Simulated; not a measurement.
All-electron atom: Bk67+ in [Ar] 3d10 4s2.

Calculated with a radial shooting solver on a logarithmic mesh with Libxc functionals: scalar-relativistic Kohn-Sham, SCAN, spin-polarised, spherical densities, finite nucleus; meta-GGA in the generalised Kohn-Sham scheme; Fermi nuclear charge, rms radius 5.82 fm (estimated from 0.836 A^(1/3) + 0.57 fm).

Energy parts (eV):
total: -761437.66
kinetic: 935973.79
electron-nucleus: -1800538.32
Hartree: 112608.70
exchange-correlation: -9481.82

Orbitals (lengths in bohr, moments of r in powers of bohr; <r^-3> diverges for s and p1/2):
orbital,occ.,eigenvalue (eV),<r^-3>,<r^4>,<1/r>,<r>
1s,2,-136609.6,-,1.470e-07,135.3,0.01260
2s,2,-29602.65,-,0.00001938,32.03,0.05271
2p,6,-24922.09,60060,0.00001858,25.93,0.04984
3s,2,-10608.89,-,0.0006304,11.97,0.1340
3p,6,-9301.001,15630,0.0007575,10.29,0.1383
3d,10,-8303.965,1661,0.0005646,9.476,0.1255
4s,2,-5260.506,-,0.008462,5.886,0.2636

The highest occupied level is 4s at -5260.5 eV. Summed over all electrons, <r^2> = 0.5387 bohr^2, which gives a Langevin (diamagnetic) susceptibility term of -0.427 x 10^-6 cm^3/mol. The density falls to 0.001 e/bohr^3 at r = 0.65 bohr. The electron density at the nucleus is 1.056e+07 e/bohr^3 (large components only). For comparison, the ionisation energy in NIST's Atomic Spectra Database is 5270 eV (theoretical). In exact Kohn-Sham theory the highest level is minus the ionisation energy, but local and semilocal functionals leave it too shallow, through self-interaction and a potential that decays too fast; potentials with the right tail come closer.

Beside tabulated values, note that scalar-relativistic runs lack spin-orbit coupling.

Empty levels of this run are not shown, since the potential may be unsettled where no density lies.

Timing: the run behind this needed 0.28 s on one thread (processor not recorded).
